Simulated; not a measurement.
The numbers below are computed, except where a source is named.
Ionisation ladder of cadmium, from Cd XXIII to Cd XLIV. Each ion is in the ground configuration listed by NIST, and IE = E(next ion) - E(this ion). Code: a radial shooting solver on a logarithmic mesh with Libxc functionals. Model: scalar-relativistic Kohn-Sham, LDA (Slater exchange, VWN5 correlation), spin-polarised, spherical densities, finite nucleus; open shells are filled with parallel spins first (spin-orbit coupling, left out, can overturn this in heavy ions); Fermi nuclear charge, rms radius 4.6087 fm.

| species | configuration | IE, Delta-SCF (eV) | -e(HOMO) (eV) | HOMO | <r> HOMO (bohr) | IE, NIST (eV) | kind | error (eV) |
|---|---|---|---|---|---|---|---|---|
| Cd XXIII | [Ar] 3d8 | 1098.9 | 1065.4 | 3d down | 0.315 | 1095 | theory | +3.9 |
| Cd XXIV | [Ar] 3d7 | 1167.4 | 1133.2 | 3d down | 0.311 | 1167 | theory | +0.4 |
| Cd XXV | [Ar] 3d6 | 1236.9 | 1202.3 | 3d down | 0.307 | 1237 | theory | -0.1 |
| Cd XXVI | [Ar] 3d5 | 1327.6 | 1291.3 | 3d up | 0.301 | 1320 | theory | +7.6 |
| Cd XXVII | [Ar] 3d4 | 1401.8 | 1364.9 | 3d up | 0.297 | 1401 | theory | +0.8 |
| Cd XXVIII | [Ar] 3d3 | 1477.2 | 1439.7 | 3d up | 0.293 | 1477 | theory | +0.2 |
| Cd XXIX | [Ar] 3d2 | 1553.8 | 1515.7 | 3d up | 0.289 | 1558 | theory | -4.2 |
| Cd XXX | [Ar] 3d1 | 1631.4 | 1592.8 | 3d up | 0.286 | 1635 | theory | -3.6 |
| Cd XXXI | [Ar] | 1869.3 | 1835.0 | 3p | 0.317 | 1852 | semi-emp. | +17.3 |
| Cd XXXII | [Ne] 3s2 3p5 | 1939.0 | 1904.8 | 3p down | 0.315 | 1918 | semi-emp. | +21.1 |
| Cd XXXIII | [Ne] 3s2 3p4 | 2008.1 | 1974.3 | 3p down | 0.312 | 1998 | semi-emp. | +10.1 |
| Cd XXXIV | [Ne] 3s2 3p3 | 2097.9 | 2062.2 | 3p up | 0.309 | 2091 | semi-emp. | +6.9 |
| Cd XXXV | [Ne] 3s2 3p2 | 2170.3 | 2134.7 | 3p up | 0.307 | 2195 | semi-emp. | -24.7 |
| Cd XXXVI | [Ne] 3s2 3p1 | 2241.9 | 2206.8 | 3p up | 0.305 | 2250 | semi-emp. | -8.1 |
| Cd XXXVII | [Ne] 3s2 | 2426.4 | 2395.3 | 3s | 0.313 | 2427 | semi-emp. | -0.6 |
| Cd XXXVIII | [Ne] 3s1 | 2503.1 | 2472.1 | 3s up | 0.311 | 2498.6 | semi-emp. | +4.5 |
| Cd XXXIX | [Ne] | 5897.6 | 5800.2 | 2p | 0.112 | 5839 | semi-emp. | +58.6 |
| Cd XL | [He] 2s2 2p5 | 6095.3 | 5998.2 | 2p down | 0.111 | 6039 | semi-emp. | +56.3 |
| Cd XLI | [He] 2s2 2p4 | 6290.0 | 6195.0 | 2p down | 0.110 | 6257 | semi-emp. | +33.0 |
| Cd XLII | [He] 2s2 2p3 | 6555.5 | 6453.3 | 2p up | 0.109 | 6460 | semi-emp. | +95.5 |
| Cd XLIII | [He] 2s2 2p2 | 6762.1 | 6660.4 | 2p up | 0.108 | 6869 | semi-emp. | -106.9 |
| Cd XLIV | [He] 2s2 2p1 | 6965.5 | 6865.9 | 2p up | 0.107 | 7109 | semi-emp. | -143.5 |

Reference values: NIST Atomic Spectra Database (exp. = measured, semi-emp. = semi-empirical, theory = theoretical value adopted there). The ionisation energy per charge of the ion left behind rises most, in proportion, at Cd XXXIX ([Ne]), from 65.871 to 151.22 eV. Against the entries that are not theoretical the mean signed error is +0.1 % and the largest -2.0 %. Open shells are spherical and high-spin; term and fine-structure splittings are not resolved.

Cost: 23 timed runs behind this took 0.05 to 0.13 s of wall time each (median 0.11 s), on one thread (processor not recorded).
